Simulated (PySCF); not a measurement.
## Static response to an electric field

Cu(SMe2)F, C2H6CuFS (singlet state).
Structure used (PBE0-D3(BJ)/def2-SVP), in Å, numbered top down from 1:
```xyz
11
C2H6CuFS angstrom
Cu     0.980   -0.325   -1.909
S      0.840   -0.278    0.251
C     -0.631   -1.264    0.620
C      0.229    1.387    0.612
H     -1.486   -0.941    0.011
H     -0.869   -1.190    1.691
H     -0.384   -2.305    0.373
H     -0.660    1.618    0.010
H      0.006    1.477    1.685
H      1.035    2.083    0.348
F      1.037   -0.347   -3.660
```

Level: wB97X-D/def2-SVPD (PySCF), static field, nuclei fixed, core orbitals frozen in the response. The polarisability tensor in these axes (au):

```
x   60.07  2.60 -5.78
y    2.60 67.34  1.86
z   -5.78  1.86 70.47
```

Problem. What are the eigenvalues, a third of the trace, and Δα (Δα² = ½Σ(αi − αj)² over the three pairs)?

Solution. Principal values 56.59, 68.18 and 73.12 au; mean 65.96 au = 9.77 Å³ = 10.88 × 10⁻⁴⁰ C²·m²/J; Δα = 14.70 au (22 % of the mean).

Problem. What is the dipole moment, and where does it point?

Solution. (-2.39, 0.79, 7.81) D, 8.20 D in size, pointing from the negative to the positive side. Measured along this direction, the outermost atoms are F11 at the negative end and H6 and H9 at the positive end.

Problem. Orientational against electronic polarisability at 298 K (dilute gas, rigid molecules)?

Solution. In Gaussian units μ²/3kT = 545.36 Å³ against 9.77 Å³, a ratio of 55.79; the Debye molar polarisation (4π/3)N_A(α + μ²/3kT) is 1400.4 cm³/mol, leaving out the vibrational part.

Problem. Estimate the molar refractivity from the static electronic polarisability.

Solution. Lorentz–Lorenz: R = (4π/3)N_A α = 2.5225 cm³/(mol·Å³) × 9.77 Å³ = 24.7 cm³/mol, in the limit of long wavelengths.

Problem. Rayleigh depolarisation ratio (linearly polarised light, static tensor)?

Solution. ρ = 3Δα²/(45ᾱ² + 4Δα²) = 648.4/(195792 + 864.6) = 0.0033.

Problem. Give the eigenvalues of the traceless quadrupole moment Θ = ½Σq(3rr − r²1), origin at the centre of nuclear charge.

Solution. -17.05, 5.42, 11.63 D·Å. The values depend on the origin, since the dipole doesn't vanish. The electronic extent ⟨r²⟩ about the same centre is 927 bohr², a root-mean-square distance of 1.90 Å for the 72 electrons.

Geometry: PBE0-D3(BJ)/def2-SVP; no solvent, vibrations or thermal averaging.

Cost: a run of the TDDFT wB97X-D/def2-SVPD calculation behind this (11 atoms in its input) needed 86 s of wall time on one thread of AMD EPYC, with a peak memory of 0.79 GiB. The host was shared, so the time is rough.
